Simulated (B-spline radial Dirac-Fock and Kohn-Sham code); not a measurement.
# X-ray emission lines of Th⁺

System: thorium as Th⁺ in the configuration [Rn] 6d1 7s2, inside a Watson sphere of charge -1 and radius 2.4 Å (a model of the Madelung potential; inside it an electron's potential energy is raised by 6.0 eV).

The computed values come from a radial finite-basis atomic code: relaxed Dirac-Fock hole states (ΔSCF) with Breit and QED corrections and a finite nucleus. A line energy is the difference of two single-hole energies; the list is a selection of electric-dipole transitions between resolved j subshells. Correlation energy is missing from these numbers.

```
 line  energy (keV)  wavelength (Å)
 K-N3       108.669         0.11409
 K-N2       108.465         0.11431
 K-M3       105.589         0.11742
 K-M2       104.805         0.11830
 K-L3        93.342         0.13283
 K-L2        89.950         0.13784
L1-O3        20.288         0.61111
L2-O4        19.598         0.63262
L1-N3        19.504         0.63569
L1-N2        19.300         0.64240
L2-N4        18.974         0.65345
L2-N1        18.356         0.67543
L1-M3        16.424         0.75489
L3-O5        16.213         0.76473
L2-M4        16.200         0.76535
L3-O1        16.002         0.77481
L1-M2        15.640         0.79274
L3-N5        15.619         0.79381
L3-N4        15.581         0.79573
L3-N1        14.964         0.82856
```
